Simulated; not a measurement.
Q: All-electron atom: Bk X in [Hg] 5f6 6p2 (the NIST ground configuration). Method: Dirac Kohn-Sham, PBE, spin-unpolarised, spherical densities, point nucleus; open shells are shared between the two j in proportion to 2j + 1; computed with a radial shooting solver on a logarithmic mesh with Libxc functionals. Some entries of the table are withheld. Estimate them.

orbital      occ.  eigenvalue (hartree)  <r^2> (bohr^2)  r(max) (bohr)
1s1/2           2             -4856.306       0.0002239       0.007332
2s1/2           2             -929.6083        0.003270            (1)
2p1/2           2             -897.6193        0.002228        0.03137
2p3/2           4             -713.7747        0.003388        0.04098
3s1/2           2             -242.2571         0.02121         0.1264
3p1/2           2             -227.7985             (2)         0.1167
3p3/2           4             -184.8405             (3)         0.1356
3d3/2           4             -162.6041         0.01865         0.1039
3d5/2           6             -154.1766         0.02024         0.1088
4s1/2           2             -67.23502         0.09726         0.2806
4p1/2           2             -60.63524         0.09644         0.2762
4p3/2           4             -49.13246          0.1227         0.3123
4d3/2           4             -38.83433          0.1204         0.2992
4d5/2           6             -36.76230          0.1285         0.3093
4f5/2           6             -23.20138          0.1183         0.2598
4f7/2           8             -22.63725          0.1222         0.2642
5s1/2           2             -19.01788          0.4026         0.5745
5p1/2           2             -16.35322          0.4316            (4)
5p3/2           4             -13.43719          0.5466            (5)
5d3/2           4              -9.54735          0.6596         0.7022
5d5/2           6              -9.10467          0.7039         0.7248
6s1/2           2              -6.44986           1.682          1.171
6p1/2    0.666667              -5.55231           1.938          1.246
6p3/2     1.33333              -4.89540           2.407          1.397
5f5/2     2.57143              -4.78186           1.161            (6)
5f7/2     3.42857              -4.70819           1.197            (7)

A: 
(1) 2s1/2 r(max) (bohr): 0.04463
(2) 3p1/2 <r^2> (bohr^2): 0.01897
(3) 3p3/2 <r^2> (bohr^2): 0.02503
(4) 5p1/2 r(max) (bohr): 0.5880
(5) 5p3/2 r(max) (bohr): 0.6604
(6) 5f5/2 r(max) (bohr): 0.8520
(7) 5f7/2 r(max) (bohr): 0.8658

Cost: the run behind this took 0.19 s of wall time on one thread (processor not recorded).
